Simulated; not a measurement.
# Molecular dynamics of C₂H₇AlN, charge +1

The input (input.yaml):

```yaml
crystal:
  periodic: [false, false, false]
  atoms:
    - { symbol: C, position_ang: [-0.255209, 1.834403, 0.586664] }
    - { symbol: "N", position_ang: [-0.50533, 0.518246, 0.650374] }
    - { symbol: C, position_ang: [-0.500126, -0.48868, -0.481833] }
    - { symbol: Al, position_ang: [1.117476, -1.668082, -0.565795] }
    - { symbol: H, position_ang: [-0.073826, 2.306903, -0.405795] }
    - { symbol: H, position_ang: [-0.226505, 2.435883, 1.524216] }
    - { symbol: H, position_ang: [-0.684182, 0.122063, 1.628473] }
    - { symbol: H, position_ang: [-1.407315, -1.118544, -0.318331] }
    - { symbol: H, position_ang: [-0.635962, 0.093457, -1.42072] }
    - { symbol: H, position_ang: [1.108539, -2.542874, -1.789692] }
    - { symbol: H, position_ang: [2.062449, -1.492755, 0.592427] }
total_charge: 1
basis:
  gaussian: { orbitals: STO-3G }
hamiltonian:
  xc: blyp
md:
  timestep: 0.5
  n_steps: 600
  ensemble: nve
  temperature: 1000.0
  initial_velocities: maxwell_boltzmann
  seed: 364995
scf:
  lower_state_search: "off"
```

Run as:

```bash
$ dft run input.yaml --threads 1 --pin off --max-ram 2048MiB --backend cpu --events-out ev --progress --plain --runs-dir out
```

It starts from a relaxed structure.

Output, in part (step lines, the closing report, with atoms numbered from 0; the dipole of an ion depends on the origin):

```
md step     0: t =     0.00 fs  T =  1000.0 K  F+E_penalty+E_count = -10141.47592356 eV  E_kin = 1.163340 eV  conserved = -10140.31258357 eV  (13 SCF iters)
md step     1: t =     0.50 fs  T =   968.4 K  F+E_penalty+E_count = -10141.43823094 eV  E_kin = 1.126614 eV  conserved = -10140.31161726 eV  (20 SCF iters)
md step     2: t =     1.00 fs  T =   882.9 K  F+E_penalty+E_count = -10141.33692147 eV  E_kin = 1.027136 eV  conserved = -10140.30978557 eV  (20 SCF iters)
md step     3: t =     1.50 fs  T =   766.8 K  F+E_penalty+E_count = -10141.19975714 eV  E_kin = 0.892037 eV  conserved = -10140.30772063 eV  (20 SCF iters)
md step     4: t =     2.00 fs  T =   647.0 K  F+E_penalty+E_count = -10141.05873609 eV  E_kin = 0.752721 eV  conserved = -10140.30601469 eV  (20 SCF iters)
md step     5: t =     2.50 fs  T =   546.4 K  F+E_penalty+E_count = -10140.94073840 eV  E_kin = 0.635681 eV  conserved = -10140.30505761 eV  (20 SCF iters)
md step     6: t =     3.00 fs  T =   478.2 K  F+E_penalty+E_count = -10140.86122390 eV  E_kin = 0.556273 eV  conserved = -10140.30495127 eV  (20 SCF iters)
md step     7: t =     3.50 fs  T =   444.3 K  F+E_penalty+E_count = -10140.82237453 eV  E_kin = 0.516826 eV  conserved = -10140.30554831 eV  (20 SCF iters)
[... lines left out ...]
md step   597: t =   298.50 fs  T =   539.4 K  F+E_penalty+E_count = -10140.93458605 eV  E_kin = 0.627561 eV  conserved = -10140.30702492 eV  (21 SCF iters)
md step   598: t =   299.00 fs  T =   563.8 K  F+E_penalty+E_count = -10140.96421799 eV  E_kin = 0.655852 eV  conserved = -10140.30836573 eV  (20 SCF iters)
md step   599: t =   299.50 fs  T =   576.8 K  F+E_penalty+E_count = -10140.98014283 eV  E_kin = 0.671019 eV  conserved = -10140.30912342 eV  (20 SCF iters)
md step   600: t =   300.00 fs  T =   568.0 K  F+E_penalty+E_count = -10140.96992824 eV  E_kin = 0.660832 eV  conserved = -10140.30909592 eV  (20 SCF iters)
Total energy: -10140.97021898 eV, -372.6737817509 hartree
Atom 0 at    -0.256922     1.890954     0.562519 Å, force     0.382381    -1.931319     0.196315 eV/Å
Atom 1 at    -0.474648     0.505469     0.642426 Å, force     0.552152     2.672479    -0.212014 eV/Å
Atom 2 at    -0.579295    -0.513621    -0.451395 Å, force    -1.035774    -0.560667    -0.761500 eV/Å
Atom 3 at     1.125112    -1.677912    -0.568890 Å, force     0.683894     0.126260     0.921766 eV/Å
Atom 4 at    -0.288664     2.467393    -0.412212 Å, force    -0.121664    -0.881680     0.213952 eV/Å
Atom 5 at     0.183881     2.467026     1.431225 Å, force    -0.744579    -0.560812     0.030591 eV/Å
Atom 6 at    -0.497348     0.017906     1.596130 Å, force     0.322596     0.681401     0.316298 eV/Å
Atom 7 at    -1.471858    -1.160169    -0.155532 Å, force     0.741334     0.185447    -0.086413 eV/Å
Atom 8 at    -0.902872     0.006692    -1.398302 Å, force     0.548391    -0.108418     0.337347 eV/Å
Atom 9 at     1.639863    -1.983297    -1.985179 Å, force    -0.416005     0.084883     0.521622 eV/Å
Atom 10 at     1.813211    -1.947393     0.852736 Å, force    -0.912726     0.292426    -1.477967 eV/Å
Dipole moment:    -0.194761     0.363944     0.303761 e Å
```

The steps, from the saved trajectory:

```tsv
time (fs)	T (K)	potential energy less start (eV)	conserved less start (meV/atom)
0	1000	0.000	0.00
10	562	0.512	0.25
20	604	0.463	0.25
30	395	0.709	0.47
40	466	0.627	0.49
50	475	0.617	0.54
60	617	0.451	0.49
70	526	0.557	0.51
80	466	0.627	0.56
90	430	0.669	0.54
100	343	0.771	0.55
110	480	0.610	0.42
120	684	0.372	0.36
130	615	0.451	0.28
140	587	0.484	0.32
150	398	0.705	0.41
160	446	0.649	0.41
170	373	0.735	0.47
180	659	0.401	0.36
190	507	0.580	0.50
200	622	0.444	0.41
210	393	0.713	0.61
220	320	0.798	0.61
230	331	0.785	0.61
240	510	0.575	0.48
250	655	0.406	0.43
260	532	0.550	0.46
270	551	0.527	0.38
280	489	0.599	0.41
290	374	0.732	0.33
300	568	0.506	0.32
```

The run went to its last step. The conserved energy stayed within 0.78 meV per atom of its start (net change 0.32 meV per atom), so the integration is sound. Over the second half the temperature averaged 0.50 of the 1000 K drawn at the start: a run that starts near a minimum puts about half its kinetic energy into the potential. A run of 0.3 ps of so small a system gives no equilibrium averages. Limits of this set-up: minimal basis.

The same pairs are bonded in the first frame and the last. Pairs count as bonded within 1.25 times the sum of covalent radii (0.12 Å more for H–H).

Last frame:

```xyz
11
Properties=species:S:1:pos:R:3
C -0.257 1.891 0.562
N -0.475 0.505 0.642
C -0.579 -0.514 -0.451
Al 1.125 -1.678 -0.569
H -0.289 2.467 -0.412
H 0.184 2.467 1.431
H -0.497 0.018 1.596
H -1.472 -1.160 -0.155
H -0.903 0.007 -1.398
H 1.640 -1.983 -1.985
H 1.813 -1.947 0.853
```

The run took 13 min on 1 thread of Arm Neoverse V1 (shared host), peak memory 0.078 GiB.
